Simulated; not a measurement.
Input:

Input:
```yaml
crystal:
  periodic: [false, false, false]
  atoms:
    - {symbol: Br, position_ang: [-0.00000000, -0.00000000, -1.76654860]}
    - {symbol: B, position_ang: [0.00000000, 0.00000000, 0.00000000]}
    - {symbol: Br, position_ang: [0.00000000, 0.00000000, 1.76654860]}
basis:
  gaussian:
    orbitals: aug-cc-pVQZ
hamiltonian:
  xc: hf
total_charge: 1
```

Task: Which total energy does the run end on?

Result: -5169.37402 Eh (HF/aug-cc-pVQZ). The basis has 266 functions.
